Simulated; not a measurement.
Polarisability of the berkelium ion Bk2+, [Rn] 5f9, at imaginary frequency. Method: non-relativistic Kohn-Sham, LDA (Slater exchange, Perdew-Wang correlation), spin-polarised, spherical densities, point nucleus; open shells are filled with parallel spins first (spin-orbit coupling, left out, can overturn this in heavy ions); relativity is left out, which matters for an element this heavy; computed with a radial shooting solver on a logarithmic mesh with Libxc functionals. Response by self-consistent Sternheimer equations with the Hartree and adiabatic LDA kernel.

w (hartree)  alpha1(iw) (bohr^3)
0.00266                    9.945
0.0143                     9.942
0.0360                     9.926
0.0697                     9.875
0.118                      9.751
0.186                      9.494
0.280                      9.022
0.413                      8.250
0.605                      7.107
0.892                      5.612
1.35                       3.954
2.12                       2.432
3.59                       1.257
6.94                      0.4887
17.5                      0.1119

Static values: alpha1 = 9.945 bohr^3 (1.474 angstrom^3; uncoupled 20.92). C6 = 80.27, triple-dipole C9 = 554.6 atomic units. One-pole (London) frequency 4 C6 / (3 alpha1^2) = 1.082 hartree, against 0.823 for minus the highest occupied eigenvalue. The dipole shielding factor is 0.980, as the force sum rule N/Z = 0.979 demands.

Cost: the calculation behind this took 5.5 s on one thread (processor not recorded).
